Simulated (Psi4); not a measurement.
Cl₂Zn (SMILES [Cl][Zn][Cl]), singlet, at a GFN2-xTB geometry (such geometries of metal compounds can be far from the true shape).

Input for Psi4:
```
memory 2 GB

molecule {
0 1
Zn    0.10825094    0.38059368    0.21210131
Cl    1.30904056   -0.00597581   -1.49586408
Cl   -1.50007163   -0.66566009    1.12156766
}

set {
  basis aug-cc-pvdz
}

energy('blyp')
print_variables()
```

Task: What does this run give for the nuclear repulsion energy, total energy?

Result: 
The nuclear repulsion energy is 293.4620 Eh and the total energy is -2700.024294 Ha.
